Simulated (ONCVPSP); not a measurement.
Plane-wave convergence, ONCV potential for hydrogen

- Element: hydrogen
- Generator: ONCVPSP 4.0.1
- Type: optimised norm-conserving Vanderbilt (ONCV)
- Functional: PBEsol
- Relativity: scalar-relativistic
- Frozen core: none
- Valence charge: 1
- Reference configuration: 1s0.5 (charge +0.5)
- Partial waves: 1s: rc 1.30 bohr, ncon 3, nbas 7, qcut 10.2 1/bohr, 1 projector; p scattering state at 0.39 Ha: rc 1.30 bohr, ncon 3, nbas 6, qcut 7.7 1/bohr, 2 projectors, debl 3.3 Ha
- Local potential: polynomial inside 1.15 bohr (lpopt 5, dvloc0 2 Ha)
- Core correction: none

**Question.** For each optimised wave give the share of its norm inside rc, the residual kinetic energy above qcut (Ha) and the cutoffs (Ha) for errors of 10, 1, 0.1 and 0.01 mHa per electron.

**Answer.**

```
         wave  norm inside rc  residual KE  10 mHa  1 mHa  0.1 mHa  0.01 mHa
           1s           0.515      2.1e-09     9.3   18.1     26.6      33.8
p projector 1           0.142      9.5e-08     3.0    6.4     13.2      18.3
p projector 2           0.123      1.8e-06     8.0   14.1     21.6      26.2
```

The occupied waves need 18 Ha and 27 Ha for 1 and 0.1 mHa.

Time and hardware: the ONCVPSP run behind this took 1.4 s on one thread (processor not recorded).
